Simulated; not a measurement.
Md4+, 97 electrons, occupied as [Rn] 5f11 (the NIST ground configuration). Method: Dirac Kohn-Sham, LDA (Slater exchange, Perdew-Wang correlation), spin-unpolarised, spherical densities, point nucleus; open shells fill j = l - 1/2 first; computed with a radial shooting solver on a logarithmic mesh with Libxc functionals.

Unscreened Slater integrals over Kohn-Sham orbitals (eV). Large and small components are both included.

integral          value
F0(5f7/2,5f7/2)  24.330
F2(5f7/2,5f7/2)  12.143
F4(5f7/2,5f7/2)  7.9592
F6(5f7/2,5f7/2)  5.8565
F0(5f7/2,5f5/2)  24.645
F2(5f7/2,5f5/2)  12.302
F4(5f7/2,5f5/2)  8.0672
G2(5f7/2,5f5/2)  12.280
G4(5f7/2,5f5/2)  8.0552
G6(5f7/2,5f5/2)  5.9293
F0(5f7/2,6p3/2)  18.209
F2(5f7/2,6p3/2)  7.6677
G2(5f7/2,6p3/2)  4.4804
G4(5f7/2,6p3/2)  3.3977
F0(5f7/2,6p1/2)  20.496
G4(5f7/2,6p1/2)  4.9339
F0(5f5/2,5f5/2)  24.972
F2(5f5/2,5f5/2)  12.478
F4(5f5/2,5f5/2)  8.1892
F0(5f5/2,6p3/2)  18.322
F2(5f5/2,6p3/2)  7.5713
G2(5f5/2,6p3/2)  4.2541
G4(5f5/2,6p3/2)  3.2524
F0(5f5/2,6p1/2)  20.661
G2(5f5/2,6p1/2)  6.5114
F0(6p3/2,6p3/2)  15.798
F2(6p3/2,6p3/2)  8.6913
F0(6p3/2,6p1/2)  16.950
G2(6p3/2,6p1/2)  8.4696
F0(6p1/2,6p1/2)  18.556

Cost: the calculation behind this needed 0.23 s of wall time on one thread (processor not recorded).
